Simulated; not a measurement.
Reactions of C2H7BOS, SMILES `CC(S)BO`.

Program: an electronic-structure code. Geometries: PBE0-D4/def2-TZVP. ΔE: electronic, gas phase. CCSD(T)/CBS adds triple-zeta CCSD(T) − MP2 to the extrapolated MP2 energy (def2 sets, frozen cores). This one scheme is used for every species. Functionals use def2-TZVPP. For Br outer-core shells are correlated without core-valence functions, which leaves a few kJ/mol of doubt a bond. Scalar relativity is left out up to krypton. Each species was taken in one conformer, which may not be the lowest.

| reaction | PBE-D4 (kJ/mol) | CCSD/CBS(def2) (kJ/mol) | B2PLYP (kJ/mol) |
| --- | --- | --- | --- |
| `CC(S)BO` + H₂ → `CCS` + `BO` | -7 | -20 | -22 |
| `CC(S)BO` + `O[SiH2][SiH3]` → `OBO[SiH2][SiH3]` + `CCS` | -129 | -141 | -143 |
| `CC(S)BO` + `CBr` → `OBCBr` + `CCS` | -4 | -8 | -8 |
| `CC(S)BO` + `CC=S` → `OBC=S` + `CC(C)S` | 16 | 4 | 7 |
| `CC(S)BO` + `[SiH3]S` → `OBS[SiH3]` + `CCS` | -69 | -64 | -68 |
| `CC(S)BO` + `CCOCF` → `OBOCF` + `CCC(C)S` | -150 | -165 | -161 |
| `CC(S)BO` + H–F → `CC(F)S` + `BO` | 70 | 76 | 64 |
| `CC(S)BO` + `CC[NH][AlH2]` → `OB[NH][AlH2]` + `CCC(C)S` | -129 | -143 | -138 |
| `CC(S)BO` + `[BH2][AlH2]` → `[BH2][AlH][BH]O` + `CCS` | 34 | 40 | 39 |

Give the CCSD(T)/CBS values in the same order. (Estimate.)

Computed: -14, -137, -6, 5, -65, -164, 79, -142, 41 kJ/mol.

Largest T1 diagnostic: 0.016, for `CC=S`.

Wall times of runs on species here (2 to 15 atoms): PBE-D4/def2-TZVPP single point (22 runs), 0.1 to 7 s each; PBE0-D4/def2-TZVP vibrational analysis (21 runs), 0.15 s to 4.3 min each. They ran on 2 to 4 threads of various AMD EPYC, Arm Neoverse and Intel Xeon processors (where recorded). Some hosts were shared with other jobs. The program was a development build.
